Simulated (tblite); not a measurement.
Species: C₆H₉FSSi.
Cartesian coordinates in Å at the GFN2-xTB level; atoms count from 1:
```
atom  x, y, z in Å
C1    -2.8800   -0.9576    1.4724
C2    -2.0104   -0.6887    0.6961
C3    -0.9518   -0.3261   -0.2307
C4    -1.4815    0.6804   -1.2555
C5     0.2313    0.2672    0.5332
S6     1.0032   -0.9390    1.7170
C7     2.6400   -0.5842    0.9379
Si8    1.8777    0.5276   -0.4007
F9     2.4016    2.0518   -0.3468
H10   -3.6400   -1.2093    2.1498
H11   -0.6210   -1.2363   -0.7462
H12   -0.6974    0.9552   -1.9585
H13   -2.3154    0.2514   -1.8063
H14   -1.8286    1.5801   -0.7514
H15   -0.1108    1.1293    1.1108
H16    3.2918   -0.0939    1.6572
H17    3.1077   -1.5098    0.6156
H18    1.9747    0.1083   -1.7856
```

Calculated harmonic vibrations of the isolated species, GFN2-xTB (tblite), most abundant isotopes, no scaling. Against measured fundamentals such values can be off by several per cent, at times by over 20. Modes of hydrogen on silicon can be 10 to 20 % off. One conformer, not necessarily the lowest.

Harmonic wavenumbers (cm⁻¹): 41.0, 47.0, 91.0, 134.3, 158.3, 186.3, 207.0, 218.6, 288.8, 306.4, 369.2, 439.0, 478.7, 570.6, 620.9, 649.1, 663.5, 693.2, 717.3, 724.8, 744.2, 766.2, 839.8, 886.1, 967.8, 982.7, 1055.6, 1079.2, 1100.0, 1120.4, 1141.5, 1195.6, 1277.9, 1313.5, 1405.7, 1436.6, 1487.4, 1495.2, 2292.5, 2376.4, 2907.3, 2939.0, 2997.3, 3015.0, 3023.4, 3035.0, 3041.6, 3399.0.

A = 1795, B = 853.1, C = 628.1 MHz; mass 160.018 u (most abundant isotopes); point group C1, symmetry number 1.

Question: Zero-point energy?

Answer: ½Σν̃ = 28463 cm⁻¹ = 340.50 kJ/mol.

Question: Give the ideal-gas entropy at 400 K and 1 bar in the rigid-rotor, harmonic-oscillator model (classical rotation).

Answer: Translation 178.26, rotation 129.99, vibration 195.18: S = 503.4 J/(mol K).

Question: And Cp and H(400 K) − H(0)?

Answer: Cp = 218.45 J/(mol K), of which vibrations give 185.19 (their classical limit is 48 R = 399.1); H(400 K) − H(0) = 52.81 kJ/mol without the zero-point energy, 39.51 from vibrations.

Question: Which modes carry the vibrational entropy at 400 K?

Answer: 41.0 cm⁻¹: 24.24; 47.0 cm⁻¹: 23.10; 91.0 cm⁻¹: 17.64; 134.3 cm⁻¹: 14.44; 158.3 cm⁻¹: 13.11; 186.3 cm⁻¹: 11.80 J/(mol K); the other 42 give 90.85 together.

Question: How do the functions run with temperature in this model?

Answer: 
| T (K) | S (J/(mol K)) | Cp (J/(mol K)) | H − H(0) (kJ/mol) | G − H(0) (kJ/mol) | ln q(vib) |
| --- | --- | --- | --- | --- | --- |
| 150 | 347.9 | 111.5 | 10.96 | -41.22 | 3.90 |
| 250 | 415.6 | 157.5 | 24.41 | -79.48 | 7.04 |
| 298.15 | 445.1 | 178.8 | 32.51 | -100.21 | 8.53 |
| 600 | 603.4 | 274.2 | 102.50 | -259.54 | 17.33 |
| 900 | 725.2 | 325.5 | 193.12 | -459.54 | 25.09 |

q(vib) and H(0) count from the zero-point level.

Hindered rotation and anharmonicity are outside this model. Other conformers, if any are populated, would add a mixing term that is left out. The structure is chiral; the term R ln 2 for an equal mix with its mirror image is left out.

On one thread, Arm Neoverse N1 (aarch64) (shared host), this took 1.4 s wall. This covers the Hessian and the dipole derivatives.
